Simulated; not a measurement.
`BB[SiH2]O` + H₂ → `B[SiH2]O` + BH₃ at 298.15 K and 1 bar (hydrogenolysis of a B–B bond).

Gas-phase electronic energies from the program, PBE0-D4/def2-TZVP geometries. CCSD(T)/CBS adds triple-zeta CCSD(T) − MP2 to the extrapolated MP2 energy (def2 sets, frozen cores). This one scheme is used for every species. One conformer a species, not always the lowest. Close contacts that the SMILES don't draw, and that count in the energies: H···B 1.34 Å in `BB[SiH2]O`.

```json
{"species": "`BB[SiH2]O`", "CCSD(T)/CBS energy (Eh)": "-417.43624", "H − E (kJ/mol)": "188.9", "S (J/(mol·K))": "329.5"}
{"species": "H₂", "CCSD(T)/CBS energy (Eh)": "-1.17544", "H − E (kJ/mol)": "35.1", "S (J/(mol·K))": "130.4"}
{"species": "`B[SiH2]O`", "CCSD(T)/CBS energy (Eh)": "-392.05150", "H − E (kJ/mol)": "149.3", "S (J/(mol·K))": "299.9"}
{"species": "BH₃", "CCSD(T)/CBS energy (Eh)": "-26.55200", "H − E (kJ/mol)": "78.7", "S (J/(mol·K))": "188.3"}
```

H − E and S are ideal-gas, rigid-rotor, harmonic terms from PBE0-D4/def2-TZVP, for one conformer and one mirror image of each species. For small species the MP2-based limit differs from directly extrapolated CCSD(T) by up to some mEh (0.8 for H₂); such offsets cancel only in part. 1 Eh = 2625.50 kJ/mol, R = 8.31446 J/(mol·K).

**Question.** By hand: ΔE, ΔH, ΔS and ΔG.

**Answer.** ΔE = (-392.05150) + (-26.55200) − (-417.43624) − (-1.17544) = 0.00818 Eh = 21.5 kJ/mol. Δ(H − E) = 149.3 + 78.7 − 188.9 − 35.1 = 4.0, so ΔH = 25.5 kJ/mol. ΔS = 299.9 + 188.3 − 329.5 − 130.4 = 28.3 J/(mol·K). ΔG = 25.5 − 298.15 × (28.3)/1000 = 17.1 kJ/mol.

**Question.** By hand: the equilibrium constant, and the temperature at which ΔG would vanish if ΔH and ΔS stayed fixed.

**Answer.** log₁₀ K = −ΔG/(RT ln 10) = -3.0. ΔG = 0 at ΔH/ΔS = 901 K.

ΔH outweighs TΔS. A doubt of 5 kJ/mol in ΔE shifts log₁₀ K by 0.9 here. Other conformers and mirror images would add mixing entropy, several J/(mol·K) or more a flexible species. These are equilibria of isolated gas molecules and say nothing of rates. Largest T1 diagnostic: 0.012 (customary marks: 0.02 for closed shells, 0.045 for open ones).

Wall-clock times of runs on species here (2 to 10 atoms): PBE0-D4/def2-TZVP relaxation (4 runs), 0.15 to 35 s each; PBE0-D4/def2-TZVP vibrational analysis (4 runs), 0.15 s to 1.9 min each. They ran on 2 threads of Arm Neoverse V2 (where recorded). Some hosts were shared, and the program was a development build.
